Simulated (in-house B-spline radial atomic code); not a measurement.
How numerical settings move a run on neutral actinium, [Rn] 6d1 7s2. Computed with a B-spline radial code for spherical atoms: Dirac-Kohn-Sham BLYP, spherical fractional occupations, Fermi nucleus of rms radius 5.66974 fm.

Command:
```bash
python run_scf.py task.json out
```
Settings of the sound reference run:
```
Z                89
electrons        89
configuration    [Rn] 6d1 7s2
hamiltonian      dirac
method           b88,lyp
spin_polarised   False
nucleus          fermi
rms_radius       5.669742
mass_number      227
atomic_mass      227.0278
speed_of_light   137.036
knot_spacing     0.22
spline_order     8
gauss_points     12
box_radius       50
max_iterations   70
damping          0.5
damped_steps     3
diis_vectors     10
tolerance        1e-08
start            Thomas-Fermi
```

Run time, properties included: 2.9 s on 1 thread of Arm Neoverse N1, on a shared host.

It converges in 10 iterations to -25774.694805 hartree, with 6d5/2 at -1.9265 eV. The other runs change the listed settings, some to values that make no sense; their results aren't properties of the atom or ion. Radii are in bohr (the nuclear one in fm), a minus after a letter asks for a j subshell, and «unchanged» means within 1e-8 hartree. The run stops when the residual is below 10 × tolerance × max(1, Z/10), or a noise floor if that is larger, and the energy moves by less than 1e-8 × √|E| hartree; so very loose and very tight tolerances often act alike.

| changed settings | outcome |
| --- | --- |
| max_iterations = 5 | not converged after 5 iterations, last residual 3.3e-03, last energy +5.81e-04 hartree from the reference |
| electrons = 97, configuration = [Rn] 6d1 7s2 9s2 9p6, max_iterations = 50 | not converged after 50 iterations, last residual 2.1e-02 |
| max_iterations = 75, damping = 0, damped_steps = 1, diis_vectors = 4, tolerance = 1e-13 | converged in 11 iterations, energy unchanged, 6d5/2 level -4.0e-06 eV |
| spline_order = 6, max_iterations = 75, diis_vectors = 1, tolerance = 1e-05 | converged in 11 iterations, energy +1.01e-04 hartree from the reference, 6d5/2 level -4.8e-02 eV |
| spline_order = 4 | converged in 10 iterations, energy +2.33e-02 hartree from the reference, 6d5/2 level -4.3e-04 eV |
| spline_order = 5, box_radius = 200, max_iterations = 100, damping = 0 | converged in 11 iterations, energy +8.60e-04 hartree from the reference, 6d5/2 level -1.1e-05 eV |
| spline_order = 3 | converged in 10 iterations, energy +1.07e+00 hartree from the reference, 6d5/2 level -1.4e-02 eV |
| electrons = 90, configuration = [Rn] 6d1 7s3, max_iterations = 75 | stopped with error: shell 7s holds at most 2 electrons |
| method = hf, spin_polarised = True | stopped with error: spin polarisation is not served with the Dirac Hamiltonian |
| max_iterations = 12 | converged in 10 iterations, energy unchanged |
| max_iterations = 3 | not converged after 3 iterations, last residual 3.9e-02, last energy +3.06e-02 hartree from the reference |
| box_radius = 25, max_iterations = 75, damping = 0.8, tolerance = 1e-05, start = bare nucleus | converged in 12 iterations, energy +1.10e-08 hartree from the reference, 6d5/2 level -2.3e-04 eV (the program warns: 6d5/2 reaches the box edge) |
| spline_order = 7 | converged in 10 iterations, energy -2.15e-06 hartree from the reference, 6d5/2 level +4.5e-07 eV |

Q: What happens with spline_order = 6?

A: Converged in 10 iterations, energy +3.72e-05 hartree from the reference, 6d5/2 level -1.1e-06 eV.

Q: What happens with start = bare nucleus?

A: Converged in 13 iterations, energy unchanged, 6d5/2 level -1.1e-05 eV.

Q: What happens with spline_order = 5, max_iterations = 60, diis_vectors = 1, tolerance = 1e-05, start = bare nucleus?

A: Not converged after 60 iterations, last residual 5.9e+00, last energy +4.13e+02 hartree from the reference.

Q: What happens with spline_order = 5?

A: Converged in 10 iterations, energy +8.60e-04 hartree from the reference, 6d5/2 level -2.0e-05 eV.
